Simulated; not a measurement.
Neutral dubnium: order these configurations by energy. Method: scalar-relativistic Kohn-Sham, PBE, spin-polarised, spherical densities, finite nucleus; Fermi nuclear charge, rms radius of each element as measured or else 0.836 A^(1/3) + 0.57 fm; computed with a radial shooting solver on a logarithmic mesh with Libxc functionals. Open shells are filled with parallel spins first. [Rn] 5f14 6d2 7s2 7p1; [Rn] 5f14 6d3 7s1 7p1; [Rn] 5f14 6d3 7s2; [Rn] 5f14 6d4 7s1.

Answer. From the lowest, in eV above it: [Rn] 5f14 6d3 7s2 0.000; [Rn] 5f14 6d4 7s1 1.601; [Rn] 5f14 6d2 7s2 7p1 2.576; [Rn] 5f14 6d3 7s1 7p1 3.810.

Time and hardware: 4 timed runs behind this needed 0.34 to 2.8 s of wall time each, on one thread (processor not recorded).
